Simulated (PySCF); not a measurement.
A PySCF script (with the pyscf-properties extension) for the NMR shieldings of SMILES C[Si@@H]1C[Si@@H]([GeH2][SiH3])[C@H]1F, C3H13FGeSi3, on a GFN2-xTB geometry:

```python
import basis_set_exchange as bse
import numpy as np
from pyscf import gto, dft
from pyscf.prop import nmr

atoms = """
C    -3.333786    0.385995   -0.699981
Si   -1.445258    0.260615   -0.616024
C    -0.790253   -1.479439   -0.142258
Si    0.093695   -0.836720    1.441896
Ge    2.360554   -0.361038    1.114543
Si    3.104168    0.505306   -0.929844
C    -0.692200    0.890133    1.047670
F     0.353888    1.818255    0.858246
H    -3.796934   -0.057514    0.176345
H    -3.714511   -0.132610   -1.573526
H    -3.658817    1.419518   -0.761577
H    -0.782756    0.870957   -1.772889
H    -1.574451   -2.207095    0.049390
H    -0.124756   -1.930096   -0.875070
H    -0.413869   -1.438761    2.683480
H     2.799704    0.521777    2.262419
H     3.163374   -1.607701    1.468619
H     2.497794   -0.251207   -2.033310
H     4.558044    0.377971   -1.069500
H     2.749590    1.911936   -1.089875
H    -1.362138    1.356662    1.770181
"""
names = dict.fromkeys(["C", "Si", "Ge", "F", "H"], "pcSseg-1")
basis = {el: gto.basis.parse(bse.get_basis(n, elements=[el], fmt="nwchem")) for el, n in names.items()}
mol = gto.M(atom=atoms, basis=basis, charge=0, verbose=0)
mf = dft.RKS(mol, xc="PBE0")
mf.grids.level = 2
mf.grids.alignment = dft.numint.BLKSIZE   # the property module wants whole blocks of grid points
mf.conv_tol = 1e-9
mf.kernel()

calc = nmr.RKS(mf)   # GIAO
C = mf.mo_coeff
Co = C[:, mf.mo_occ > 0]
resp = mf.gen_response(singlet=True, hermi=2)
def vind(x):   # induced exchange potential for any number of trial vectors
    d = np.einsum("pi,xij,qj->xpq", C, 2 * x.reshape(-1, C.shape[1], Co.shape[1]), Co, optimize=True)
    return np.einsum("xpq,pi,qj->xij", resp(d - d.transpose(0, 2, 1)), C, Co, optimize=True).ravel()
mo1, _ = nmr.rhf.solve_mo1(calc, with_cphf=vind)
sigma = calc.kernel(mo1)
for i, s in enumerate(sigma):   # ppm
    w = np.linalg.eigvalsh((s + s.T) / 2)
    print("%2d %-2s iso %8.1f  s11 %8.1f  s22 %8.1f  s33 %8.1f" % (i, mol.atom_pure_symbol(i), w.mean(), *w))
```

Task: What does it print?

Result: 
```
 0 C  iso    188.9  s11    180.8  s22    190.3  s33    195.7
 1 Si iso    349.1  s11    314.6  s22    354.2  s33    378.4
 2 C  iso    192.4  s11    181.8  s22    191.0  s33    204.3
 3 Si iso    361.6  s11    316.5  s22    378.2  s33    390.0
 4 Ge iso   1746.2  s11   1717.6  s22   1748.6  s33   1772.5
 5 Si iso    455.1  s11    429.8  s22    463.1  s33    472.6
 6 C  iso     92.4  s11     40.8  s22     76.8  s33    159.6
 7 F  iso    434.1  s11    364.6  s22    435.1  s33    502.7
 8 H  iso     31.4  s11     26.8  s22     30.0  s33     37.3
 9 H  iso     31.4  s11     26.7  s22     28.4  s33     39.1
10 H  iso     31.3  s11     26.6  s22     28.2  s33     39.2
11 H  iso     26.5  s11     22.9  s22     26.8  s33     29.9
12 H  iso     31.4  s11     26.9  s22     28.5  s33     38.9
13 H  iso     31.1  s11     26.0  s22     30.0  s33     37.2
14 H  iso     26.2  s11     23.1  s22     23.9  s33     31.6
15 H  iso     28.5  s11     21.6  s22     22.7  s33     41.2
16 H  iso     28.6  s11     21.8  s22     22.7  s33     41.3
17 H  iso     27.9  s11     23.7  s22     26.9  s33     33.2
18 H  iso     27.9  s11     23.7  s22     25.3  s33     34.9
19 H  iso     28.0  s11     23.7  s22     26.6  s33     33.6
20 H  iso     26.2  s11     23.2  s22     25.3  s33     30.0
```

These numbers come from an equivalent density-fitted implementation of the same equations, which agrees with the script to about 0.01 ppm for H and up to a few tenths of a ppm for heavy atoms, so last digits may differ.

Relativistic effects, spin–orbit coupling among them, are left out; they matter for Ge and for the light atoms bonded to it.

Size and cost of the density-fitted run: 246 basis functions, 110 s wall time on 1 thread of an Arm Neoverse N1, shared host; peak memory 1.1 GiB.
